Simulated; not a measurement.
**Pulling the pair apart**

The pair of Cl⁻ (SMILES [Cl-], atom 1) and OCS (SMILES O=C=S, atoms 2–4), both closed shells, in one local arrangement (a lower one may exist), relaxed at PBE0-D4/def2-TZVPD:

```xyz
4
angstrom
Cl -0.3544 -0.3283 -3.2817
O 0.2571 0.2381 2.3785
C 0.1322 0.1225 1.2240
S -0.0349 -0.0323 -0.3208
```

OCS is shifted rigidly along the line between the mean atom positions of the two fragments (negative: closer). Counterpoise interaction energies in kcal/mol. Computed with an electronic-structure code (basis: def2-TZVPPD); correlated methods freeze the cores. B3LYP uses VWN-RPA correlation.

| shift (Å) | PBE0-D4 | HF | B3LYP-D4 |
| --- | --- | --- | --- |
| -0.30 | -8.78 | 0.05 | -7.62 |
| -0.15 | -10.16 | -3.40 | -9.43 |
| 0.00 | -10.52 | -5.33 | -10.09 |
| 0.15 | -10.29 | -6.29 | -10.08 |
| 0.36 | -9.50 | -6.66 | -9.45 |
| 0.75 | -7.62 | -6.03 | -7.66 |
| 1.50 | -4.72 | -4.11 | -4.74 |
| 2.99 | -2.13 | -1.98 | -2.23 |

(1) What does CCSD(T) give at these shifts? (An estimate is asked for; the value comes from the calculation.)

The T1 diagnostic stays at or below 0.018.

Results:

(1) The calculation gives: -4.84, -7.14, -8.21, -8.50, -8.20, -6.85, -4.33, -1.93 kcal/mol. For zero shift, CCSD(T) at an estimated basis limit (MP2 extrapolated from triple and quadruple zeta, plus CCSD(T) − MP2 in triple zeta) gives -9.59 kcal/mol. These are counterpoise interaction energies, counted from the two frozen fragments.

For scale, one of the runs: CCSD(T)/def2-TZVPPD, 179 basis functions, launched by `dft run in.yaml --threads 2 --pin off --events-out ev --progress --plain --max-ram 5222MiB`. Time: 40 s of wall clock on 2 CPU threads of an Arm Neoverse V2; the host was shared. Peak host memory: 1.6 GiB.
